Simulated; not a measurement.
CH5FOSi2 can be A, `O[Si]1(F)C[SiH2]1`, or B, `O=C[SiH2][SiH2]F`.

Program: an electronic-structure code. Geometries: PBE0-D4/def2-TZVP. ΔE: electronic, gas phase. CCSD(T)/CBS adds triple-zeta CCSD(T) − MP2 to the extrapolated MP2 energy (def2 sets, frozen cores). DFT in def2-TZVPP. B3LYP here is the variant with VWN-RPA as its local correlation; programs differ in this. Each species was taken in one conformer, which may not be the lowest.

A:

```xyz
10

O    -0.909   -0.924   -1.822
Si   -0.840   -0.040   -0.456
F    -2.312    0.290    0.064
C     0.358   -0.495    0.882
Si    0.924    1.198    0.102
H    -1.328   -1.787   -1.785
H     1.035   -1.333    0.720
H     0.037   -0.443    1.922
H     2.210    1.167   -0.636
H     0.826    2.368    1.008
```

B:

```xyz
10

O    -1.493    1.180   -1.134
C    -0.333    1.094   -1.458
Si    0.889    0.037   -0.404
Si   -0.450   -0.796    1.334
F     0.452   -1.704    2.306
H     0.019    1.630   -2.370
H     1.998    0.916    0.061
H     1.472   -1.022   -1.273
H    -1.540   -1.648    0.798
H    -1.014    0.313    2.142
```

Q: Which isomer does CCSD(T)/CBS put lower? Give the gap. (An estimate is asked.)

A: Computed: A, by 147.5 kJ/mol.

Q: Give E(B) − E(A) in kJ/mol with PBE-D4, B2PLYP, PBE0-D4, ωB97M-V, MP2/def2-TZVPP, B3LYP-D4, CCSD/def2-TZVPP. (Estimate.)

A: The calculation gave: PBE-D4 140.2, B2PLYP 135.7, PBE0-D4 151.9, ωB97M-V 148.4, MP2/def2-TZVPP 158.0, B3LYP-D4 128.6, CCSD/def2-TZVPP 138.6. None reverses the order clearly.

Largest T1 diagnostic: 0.015.

From PBE to PBE0 (25 % exact exchange), in def2-TZVPP and without D4, E(B) − E(A) moves by +12.0 kJ/mol. In def2-TZVPP, CCSD(T) changes the Hartree–Fock value by +30.9 kJ/mol (the triples alone add +1.0 kJ/mol) and MP2 changes it by +49.3 kJ/mol.

Wall times of runs on species here (10 atoms): PBE-D4/def2-TZVPP single point (2 runs), 2.4 to 2.8 s each; PBE0-D4/def2-TZVPP single point (2 runs), 2.8 to 3.4 s each; B3LYP-D4/def2-TZVPP single point (2 runs), 4.5 to 5 s each; wB97M-V/def2-TZVPP single point (2 runs), 11 to 13 s each; PBE0-D4/def2-TZVP relaxation (2 runs), 33 to 38 s each; CCSD(T)/def2-TZVPP single point (2 runs), 2.3 to 2.7 min each. They ran on 4 threads of Arm Neoverse V1. The hosts were shared, and the program was a development build.
